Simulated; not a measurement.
Consider the ligand exchange at the Se–C bond: `C#C[Se]C` + `[SiH3][SeH]` → `C[Se][Se][SiH3]` + `C#C`.

Computed with an electronic-structure code on PBE0-D4/def2-TZVP structures; ΔE is electronic, products minus reactants. CCSD(T)/CBS adds triple-zeta CCSD(T) − MP2 to the extrapolated MP2 energy (def2 sets, frozen cores). This one scheme is used for every species. Functionals use def2-TZVPP. For Se outer-core shells are correlated without core-valence functions, which leaves a few kJ/mol of doubt a bond. Scalar relativity is left out up to krypton. One conformer a species, not always the lowest.

`C#C[Se]C`:

```xyz
8

C     0.970    1.685   -1.320
C     0.097    1.219   -0.632
Se   -1.259    0.578    0.400
C    -0.479   -1.160    0.808
H     1.742    2.094   -1.928
H    -0.324   -1.718   -0.113
H     0.457   -1.025    1.345
H    -1.204   -1.673    1.440
```

`[SiH3][SeH]`:

```xyz
6

Si   -0.099    0.557   -0.104
Se   -0.458   -1.690   -0.228
H    -0.200    1.048    1.293
H    -1.173    1.160   -0.930
H     1.230    0.925   -0.653
H     0.700   -2.000    0.622
```

`C[Se][Se][SiH3]`:

Cartesian coordinates in Å:
```
C -1.909 0.548 0.425
Se -1.100 0.349 -1.334
Se 0.988 1.301 -0.901
Si 1.904 -0.671 -0.214
H -1.332 -0.002 1.165
H -1.975 1.602 0.687
H -2.911 0.121 0.345
H 3.293 -0.378 0.229
H 1.123 -1.219 0.924
H 1.920 -1.652 -1.326
```

`C#C`:

```xyz
4

C     0.054    0.334   -0.493
C    -0.054   -0.334    0.493
H     0.150    0.929   -1.371
H    -0.150   -0.929    1.371
```

```json
{"level": "revPBE-D4", "ΔE (kcal/mol)": "-11.3", "difference from CCSD(T)/CBS": "0.6"}
{"level": "B97M-V", "ΔE (kcal/mol)": "-9.4", "difference from CCSD(T)/CBS": "2.5"}
{"level": "PBE0-D4", "ΔE (kcal/mol)": "-11.0", "difference from CCSD(T)/CBS": "0.9"}
{"level": "BHLYP-D4", "ΔE (kcal/mol)": "-12.4", "difference from CCSD(T)/CBS": "-0.5"}
{"level": "PBE-QIDH", "ΔE (kcal/mol)": "-9.7", "difference from CCSD(T)/CBS": "2.2"}
{"level": "r2SCAN0", "ΔE (kcal/mol)": "-10.2", "difference from CCSD(T)/CBS": "1.7"}
{"level": "BHLYP", "ΔE (kcal/mol)": "-10.1", "difference from CCSD(T)/CBS": "1.8"}
{"level": "CCSD(T)/def2-TZVPP", "ΔE (kcal/mol)": "-9.7", "difference from CCSD(T)/CBS": "2.2"}
{"level": "HF/def2-QZVPP", "ΔE (kcal/mol)": "-10.1", "difference from CCSD(T)/CBS": "1.8"}
{"level": "MP2/CBS(def2)", "ΔE (kcal/mol)": "-11.6", "difference from CCSD(T)/CBS": "0.3"}
{"level": "CCSD(T)/CBS", "ΔE (kcal/mol)": "-11.9", "difference from CCSD(T)/CBS": "0"}
```

Largest T1 diagnostic among the species: 0.013.

Leaving LDA and LC-ωPBE aside and taking each functional with its dispersion term where it has one, the values spread over 3.0 kcal/mol, from BHLYP-D4 to B97M-V. LDA lies +0.8 kcal/mol from PBE without D4. At CCSD(T), def2-SVP lies +3.1 kcal/mol from the extrapolated value and def2-TZVPP +2.2 kcal/mol. The D4 term adds −2.0 kcal/mol with B3LYP and −1.1 kcal/mol with PBE0; it sums over pairs of atoms, weighted by their polarisabilities, and B3LYP, whose exchange is more repulsive, gets the larger term.

B3LYP here is the variant with VWN-RPA as its local correlation; programs differ in this.

CCSD(T)/CBS has its own doubt, a few kJ/mol and more with outer-core shells, so smaller differences from it don't rank the levels.

Wall times of runs on species here (4 to 10 atoms): revPBE-D4/def2-TZVPP single point (4 runs), 0.3 to 2.4 s each on 2 to 4 threads; PBE0-D4/def2-TZVPP single point (4 runs), 0.4 to 4.1 s each on 2 to 4 threads; LC-wPBE/def2-TZVPP single point (2 runs), 3 to 3.2 s each on 2 to 4 threads; CCSD(T)/def2-QZVPP single point, 10 s on 2 threads; MP2/def2-QZVPP single point (3 runs), 7.5 to 27 s each on 2 to 4 threads; PBE0-D4/def2-TZVP vibrational analysis (4 runs), 6 s to 3 min each on 2 to 4 threads. The processor was Arm Neoverse V1 (where recorded). Some hosts were shared, so the times are rough. The program was a development build.
